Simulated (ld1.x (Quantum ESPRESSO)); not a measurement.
**What the settings do to the TM potential of polonium**

Base potential:

ld1.x (Quantum ESPRESSO) 7.5 input, shortened:

```
&input
   title='Po', zed=84., rel=1, dft='PBE', iswitch=3,
   config='[Xe] 4f14 5d10 6s1 6p5'
 /
 &inputp
   pseudotype=2, tm=.true., lloc=-1, rcloc=1.90,
   nlcc=.true.
 /
3
6S  1  0   1.00   0.00  1.55  1.55  0.0
6P  2  1   5.00   0.00  2.00  2.00  0.0
5D  3  2  10.00   0.00  1.05  1.05  0.0
 &test
   configts(1)='5d10 6s1 6p5'
 /
```

All-electron outer shells of the reference configuration (PBE, scalar-relativistic, ld1.x):

| shell | level (eV) | outermost node (bohr) | outermost maximum (bohr) |
| --- | --- | --- | --- |
| 5s | -173.62 | 0.43 | 0.76 |
| 5p | -107.88 | 0.47 | 0.83 |
| 5d | -34.80 | 0.50 | 0.99 |
| 6s | -17.89 | 0.96 | 1.77 |
| 6p | -6.26 | 1.10 | 2.27 |

Cutoffs, loose and tight: the cutoffs (Ry, on a coarse ladder) from which the occupation-weighted sum of valence levels, in a spherical-Bessel basis at the reference potential, stays within 10 and 1 mRy of its value at 400 Ry. They do not see the model core or the augmentation charge, which bear on the density cutoff. Test errors are all-electron minus pseudo excitation energies from the reference, over the configurations 5d10 6s2 6p4; 5d10 6s2 6p3; 5d10 6s2 6p2; 5d10 6s1 6p4; 5d10 6s2 6p1; 5d9 6s2 6p5; 5d10 6s2 6p3.5. A dash means not determined; rows that change the core or the reference have their own tests. The largest error is taken over the tests solved by every variant that gives reliable tests at all: 5d10 6s1 6p4; 5d10 6s2 6p1; 5d10 6s2 6p2; 5d10 6s2 6p3; 5d10 6s2 6p3.5; 5d10 6s2 6p4.

A true bound ghost makes a file unfit for plane-wave use even where its test errors are small: the radial tests pick states by their node count and pass the ghost by. Where a test does run into it, the solver fails or the error is huge.

The default core radius of the base comes out at 0.81 bohr.

| change | outcome | cutoff, loose | cutoff, tight | bound ghosts | largest test error (meV) |
| --- | --- | --- | --- | --- | --- |
| base | generated | 90 Ry | 160 Ry | s | -37 |
| wave 6p (bound): rc 2.00 bohr becomes 6p (bound): rc 2.18 bohr | generated | 90 Ry | 160 Ry | s | -44 |
| core correction a·sin(br)/r model core inside 1.00 bohr | generated | 90 Ry | 160 Ry | s | -37 |
| wave 5d (bound): rc 1.05 bohr becomes 5d (bound): rc 1.02 bohr | generated | 90 Ry | 180 Ry | s | -37 |
| functional BLYP | generated | 90 Ry | 160 Ry | s | -32 |
| reference 5d10 6s1.5 6p4.5 | generated | 90 Ry | 160 Ry | s | -212 |
| fully relativistic | generated | 90 Ry | 160 Ry | s | -10.0 |
| wave 6s (bound): rc 1.55 bohr becomes 6s (bound): rc 1.68 bohr | generated | 90 Ry | 160 Ry | s | -30 |
| local potential the s channel | generated | 90 Ry | 160 Ry | none | -42 |
| local potential all-electron potential smoothed inside 1.14 bohr (lloc = -1) | generated | 90 Ry | 160 Ry | s, p | -36 |
| all radii but the core radius scaled by about 1.15 (s 1.78, p 2.30, d 1.22 bohr); local potential all-electron potential smoothed inside 2.20 bohr (lloc = -1) | generated | 100 Ry | 120 Ry | none | -34 |
| core [Xe] 4f14 5d10, valence charge 6; reference 6s2 6p4; waves now 6s (bound): rc 1.45 bohr; 6p (bound): rc 1.75 bohr; local potential the p channel; core correction Bessel-smoothed model core, default radius (core density twice the valence density) | generated | 70 Ry | 160 Ry | s | -182 |

Problem. What comes out with this change to the base: wave 5d (bound): rc 1.05 bohr becomes 5d (bound): rc 1.50 bohr?

Solution. outcome: generated; cutoff, loose: 60 Ry; cutoff, tight: 110 Ry; bound ghosts: s; largest test error (meV): -37.

Time and hardware: 13 timed runs behind this took 1.7 to 2.6 s of wall time each (median 1.8 s), on one thread (processor not recorded).
